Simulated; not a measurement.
C3H5FSi, SMILES `CC1=C[SiH]1F`. The species carries charge 0 and has multiplicity 1.

Cartesian coordinates in Å:
```
C -1.327 -0.760 -0.427
C -0.076 -0.099 0.000
C 1.189 -0.493 0.255
Si 0.994 1.260 0.454
F 1.544 2.313 -0.615
H -1.660 -0.350 -1.385
H -1.204 -1.841 -0.534
H -2.128 -0.564 0.291
H 1.691 -1.455 0.224
H 0.978 1.987 1.737
```

(1) What are the harmonic wavenumbers in cm⁻¹ at PBE0-D4/def2-TZVP (finite differences of forces, unscaled)? (Best estimate.)

(2) Is this a minimum?

(3) Give the ideal-gas thermochemistry at 298.15 K and 1 bar (rigid rotor, harmonic oscillator; point group C1, symmetry number 1).

## Answers

(1) The program gave: 126, 166, 277, 311, 399, 609, 630, 763, 837, 857, 937, 984, 1038, 1045, 1215, 1389, 1465, 1468, 1625, 2273, 3042, 3115, 3121, 3187.

(2) Yes, all 24 modes are real.

(3) Zero-point energy 184.7 kJ/mol; H(298) − E = 203.0 kJ/mol; entropy 321.4 J/(mol·K), of which translation 164.7, rotation 109.5, vibration 47.1; G(298) − E = 107.1 kJ/mol.

Wall-clock times of runs on this molecule (10 atoms): PBE0-D4/def2-TZVP relaxation, 16 s; PBE0-D4/def2-TZVP vibrational analysis, 86 s. They ran on 4 threads of Intel Xeon Platinum 8488C. The hosts were shared with other jobs. The program was a development build.
